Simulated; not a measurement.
One change: `CC[SiH](F)Br` becomes `CC[SiH](C)F`.

PBE0-D4/def2-TZVP geometries, multiplicity 1. Each molecule was computed in one conformer, which needn't be the lowest.

Scalar relativity is left out up to krypton.

```csv
property,`CC[SiH](F)Br`
HOMO–LUMO gap (PBE0/def2-TZVPP) / eV,8.78
HOMO energy (ωB97M-V/def2-TZVPP) / eV,-10.57
LUMO energy (ωB97M-V/def2-TZVPP) / eV,2.16
HOMO energy (PBE/def2-TZVPP) / eV,-7.08
size of the dipole moment (PBE/def2-TZVPP) / D,2.18
HOMO energy (PBE0/def2-TZVPP) / eV,-8.36
```

Task: Give the same properties after the change, and the shifts. (Estimate.)

Result: The calculation gave: 
```csv
property,`CC[SiH](C)F`,shift
HOMO–LUMO gap (PBE0/def2-TZVPP) / eV,9.27,0.49
HOMO energy (ωB97M-V/def2-TZVPP) / eV,-10.58,-0.01
LUMO energy (ωB97M-V/def2-TZVPP) / eV,2.39,0.23
HOMO energy (PBE/def2-TZVPP) / eV,-6.99,0.09
size of the dipole moment (PBE/def2-TZVPP) / D,1.76,-0.42
HOMO energy (PBE0/def2-TZVPP) / eV,-8.33,0.03
```

Dipoles are sizes alone; their direction can turn.

Spin–orbit coupling is left out; it splits and shifts lone-pair levels of the heavy atoms by tenths of an eV.

Positive LUMOs are unbound, so they and the gaps depend on the basis.

Wall-clock times of runs on species here (14 atoms): B97M-V/def2-TZVPP single point, 3 s; PBE0-D4/def2-TZVP vibrational analysis, 81 s. They ran on 4 threads of AMD EPYC 9R45. The hosts were shared, so the times are rough. The program was a development build.
